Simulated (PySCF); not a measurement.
The aim was a calculation of C3H7AlF2 (SMILES C[CH](C)[Al]([F])[F]), singlet, at a GFN2-xTB geometry (such geometries of metal compounds can be far from the true shape) with WB97X/6-31G (PySCF).

The PySCF input:
```python
from pyscf import gto, scf, dft

mol = gto.M(
    atom='''
Al    0.152912    0.028843    0.822139
F    -0.164908   -1.273706    1.785982
F     0.375376    1.474155    1.589091
C     0.282572   -0.139962   -1.177954
C    -0.087065    1.186278   -1.848935
C    -0.577446   -1.307778   -1.670230
H     1.323124   -0.364059   -1.450149
H     0.119379    1.144794   -2.918786
H    -1.143777    1.409360   -1.711891
H     0.488432    2.005951   -1.420181
H    -0.341809   -2.216620   -1.117625
H    -0.399545   -1.494434   -2.729679
H    -1.636227   -1.095220   -1.532432
''',
    basis='6-31g',
    charge=0,
    spin=0,
    verbose=4,
)

mf = dft.RKS(mol)
mf.xc = 'wb97x'
mf.omega = 0.5669
mf.kernel()
```

What the program printed (banner, timings and long lists left out):

```
PySCF version 2.14.0

[INPUT] verbose = 4
[INPUT] num. atoms = 13
[INPUT] num. electrons = 56
[INPUT] charge = 0
[INPUT] spin (= nelec alpha-beta = 2S) = 0
[INPUT] symmetry False subgroup None
[INPUT] Mole.unit = angstrom
[INPUT] Symbol           X                Y                Z      unit          X                Y                Z       unit  Magmom
[INPUT]  1 Al     0.152912000000   0.028843000000   0.822139000000 AA    0.288961801159   0.054505370611   1.553617546324 Bohr   0.0
[INPUT]  2 F     -0.164908000000  -1.273706000000   1.785982000000 AA   -0.311630955750  -2.406955503215   3.375016843403 Bohr   0.0
[INPUT]  3 F      0.375376000000   1.474155000000   1.589091000000 AA    0.709357833735   2.785749215158   3.002946777011 Bohr   0.0
[INPUT]  4 C      0.282572000000  -0.139962000000  -1.177954000000 AA    0.533983690471  -0.264489847846  -2.226010447336 Bohr   0.0
[INPUT]  5 C     -0.087065000000   1.186278000000  -1.848935000000 AA   -0.164529005035   2.241740527597  -3.493980772123 Bohr   0.0
[INPUT]  6 C     -0.577446000000  -1.307778000000  -1.670230000000 AA   -1.091214791726  -2.471342251731  -3.156277265032 Bohr   0.0
[INPUT]  7 H      1.323124000000  -0.364059000000  -1.450149000000 AA    2.500341988839  -0.687971803183  -2.740384449812 Bohr   0.0
[INPUT]  8 H      0.119379000000   1.144794000000  -2.918786000000 AA    0.225593615024   2.163347129045  -5.515706156215 Bohr   0.0
[INPUT]  9 H     -1.143777000000   1.409360000000  -1.711891000000 AA   -2.161425277577   2.663304410917  -3.235005145108 Bohr   0.0
[INPUT] 10 H      0.488432000000   2.005951000000  -1.420181000000 AA    0.923002710474   3.790698009297  -2.683753137311 Bohr   0.0
[INPUT] 11 H     -0.341809000000  -2.216620000000  -1.117625000000 AA   -0.645925396911  -4.188804722233  -2.112005159967 Bohr   0.0
[INPUT] 12 H     -0.399545000000  -1.494434000000  -2.729679000000 AA   -0.755030624439  -2.824070971238  -5.158345717977 Bohr   0.0
[INPUT] 13 H     -1.636227000000  -1.095220000000  -1.532432000000 AA   -3.092020907619  -2.069665846146  -2.895876784519 Bohr   0.0

nuclear repulsion = 293.059138556704
number of shells = 46
number of NR pGTOs = 184
number of NR cGTOs = 72
basis = 6-31g
ecp = {}

******** <class 'pyscf.dft.rks.RKS'> ********
method = RKS
initial guess = minao
damping factor = 0
level_shift factor = 0
DIIS = <class 'pyscf.scf.diis.CDIIS'>
diis_start_cycle = 1
diis_space = 8
diis_damp = 0
SCF conv_tol = 1e-09
SCF conv_tol_grad = None
SCF max_cycles = 50
direct_scf = True
direct_scf_tol = 1e-13
XC library pyscf.dft.libxc version 7.1.2
    S. Lehtola, C. Steigemann, M. J. T. Oliveira, and M. A. L. Marques,  SoftwareX 7, 1–5 (2018)
XC functionals = wb97x
    J.-D. Chai and M. Head-Gordon,  J. Chem. Phys. 128, 084106 (2008)
radial grids:
    Treutler-Ahlrichs [JCP 102, 346 (1995); DOI:10.1063/1.469408] (M4) radial grids

becke partition: Becke, JCP 88, 2547 (1988); DOI:10.1063/1.454033
pruning grids: <function nwchem_prune>
grids dens level: 3
symmetrized grids: False
atomic radii adjust function: <function treutler_atomic_radii_adjust>
small_rho_cutoff = 0
Set gradient conv threshold to 3.16228e-05
Initial guess from minao.
tot grids = 158720
init E= -561.003510736298
  HOMO = -0.320084258277439  LUMO = -0.0491657101539646  gap/eV = 7.37207
cycle= 1 E= -560.506928394556  delta_E= 0.497  |g|= 0.828  |ddm|= 2.89
  HOMO = -0.405341270417336  LUMO = 0.0573331375411392  gap/eV = 12.59001
cycle= 2 E= -560.55105017403  delta_E= -0.0441  |g|= 0.783  |ddm|= 1.13
  HOMO = -0.421370392667006  LUMO = 0.052730063166855  gap/eV = 12.90093
cycle= 3 E= -560.642959287711  delta_E= -0.0919  |g|= 0.0356  |ddm|= 0.452
  HOMO = -0.420461052148895  LUMO = 0.0572101949405541  gap/eV = 12.99810
cycle= 4 E= -560.643923078042  delta_E= -0.000964  |g|= 0.0066  |ddm|= 0.099
  HOMO = -0.420115376082495  LUMO = 0.0568942299825184  gap/eV = 12.98009
cycle= 5 E= -560.643959462646  delta_E= -3.64e-05  |g|= 0.00255  |ddm|= 0.0207
  HOMO = -0.420641397602576  LUMO = 0.0566697813739618  gap/eV = 12.98830
cycle= 6 E= -560.643963521881  delta_E= -4.06e-06  |g|= 0.000764  |ddm|= 0.00614
  HOMO = -0.420609882131715  LUMO = 0.0566555251767367  gap/eV = 12.98705
cycle= 7 E= -560.643964038212  delta_E= -5.16e-07  |g|= 0.00016  |ddm|= 0.00267
  HOMO = -0.420629909643986  LUMO = 0.0566472419407649  gap/eV = 12.98737
cycle= 8 E= -560.643964058719  delta_E= -2.05e-08  |g|= 6.86e-05  |ddm|= 0.000546
  HOMO = -0.420616222962148  LUMO = 0.0566470027310606  gap/eV = 12.98699
cycle= 9 E= -560.643964060563  delta_E= -1.84e-09  |g|= 9.66e-06  |ddm|= 0.00013
  HOMO = -0.420617361033123  LUMO = 0.0566457183111944  gap/eV = 12.98699
cycle= 10 E= -560.643964060631  delta_E= -6.82e-11  |g|= 1.55e-06  |ddm|= 2.69e-05
  HOMO = -0.420617290491379  LUMO = 0.056645935609245  gap/eV = 12.98699
Extra cycle  E= -560.64396406063  delta_E= 1.59e-12  |g|= 5.89e-07  |ddm|= 3.34e-06
converged SCF energy = -560.64396406063
```

Problem. Why isn't this the intended calculation, and what should change?

Solution. Omega was given in inverse ångström, but PySCF reads inverse bohr. The run ends without an error, but with the wrong result: -560.64396 Eh against -560.61032 Eh for the correct input (-21.11 kcal/mol). Mend: drop the line or give bohr^-1.
```diff
 mf.xc = 'wb97x'
-mf.omega = 0.5669
 mf.kernel()
```
